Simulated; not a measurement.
Reactions of `CBC1[SiH2][SiH2]1`.

Isolated molecules relaxed with PBE0-D4/def2-TZVP; ΔE leaves out vibrations. CBS: MP2 limit from def2 TZ/QZ plus the TZ coupled-cluster correction, frozen cores. This one scheme is used for every species. Functionals use def2-TZVPP. Elements past krypton have def2 core potentials. For I, Te outer-core shells are correlated without core-valence functions, which leaves a few kJ/mol of doubt a bond. Each species was taken in one conformer, which may not be the lowest. Close contacts that the SMILES don't draw, and that count in the energies: S···B 2.15 Å in `CBCS`; S···B 2.13 Å in `CB[SiH](O)S`.

| reaction | CCSD(T)/CBS(def2) (kcal/mol) |
| --- | --- |
| `CBC1[SiH2][SiH2]1` + `O[SiH](O)F` → `CBO[SiH](O)F` + `C1[SiH2][SiH2]1` | -19.1 |
| `CBC1[SiH2][SiH2]1` + `CCS` → `CBCS` + `CC1[SiH2][SiH2]1` | 11.5 |
| `CBC1[SiH2][SiH2]1` + `OCO` → `CBOCO` + `C1[SiH2][SiH2]1` | ? |
| `CBC1[SiH2][SiH2]1` → `BC1C[SiH2][SiH2]1` | 10.4 |
| `CBC1[SiH2][SiH2]1` + CH₃SH → `CSC1[SiH2][SiH2]1` + `BC` | ? |
| `CBC1[SiH2][SiH2]1` + `FCNC[SiH3]` → `CBNCF` + `[SiH3]CC1[SiH2][SiH2]1` | -25.1 |
| `CBC1[SiH2][SiH2]1` + `NC[TeH]` → `CNC[TeH]` + `BC1[SiH2][SiH2]1` | 17.4 |
| `CBC1[SiH2][SiH2]1` + `C[SiH](O)S` → `CB[SiH](O)S` + `CC1[SiH2][SiH2]1` | 36.0 |
| `CBC1[SiH2][SiH2]1` + NH₃ → `NC1[SiH2][SiH2]1` + `BC` | 38.6 |
| `CBC1[SiH2][SiH2]1` + HI → `CBI` + `C1[SiH2][SiH2]1` | ? |

Fill in the missing values. (Best estimate.)

The calculation gave: `CBC1[SiH2][SiH2]1` + `OCO` → `CBOCO` + `C1[SiH2][SiH2]1`: -19.9 kcal/mol; `CBC1[SiH2][SiH2]1` + CH₃SH → `CSC1[SiH2][SiH2]1` + `BC`: +22.5 kcal/mol; `CBC1[SiH2][SiH2]1` + HI → `CBI` + `C1[SiH2][SiH2]1`: -5.6 kcal/mol.

Largest T1 diagnostic: 0.014, for `BC1[SiH2][SiH2]1`.

Wall times of runs on species here (2 to 15 atoms): PBE0-D4/def2-TZVPP single point (25 runs), 0.35 to 6.5 s each on 2 to 4 threads, plus one NVIDIA H100 GPU for one of the runs; CCSD(T)/def2-TZVPP single point (25 runs), 0.8 s to 13 min each on 2 to 4 threads, plus one NVIDIA H100 GPU for 2 of the runs. They ran on various AMD EPYC, Arm Neoverse and Intel Xeon processors (where recorded). Some hosts and some GPUs were shared with other jobs. The program was a development build.
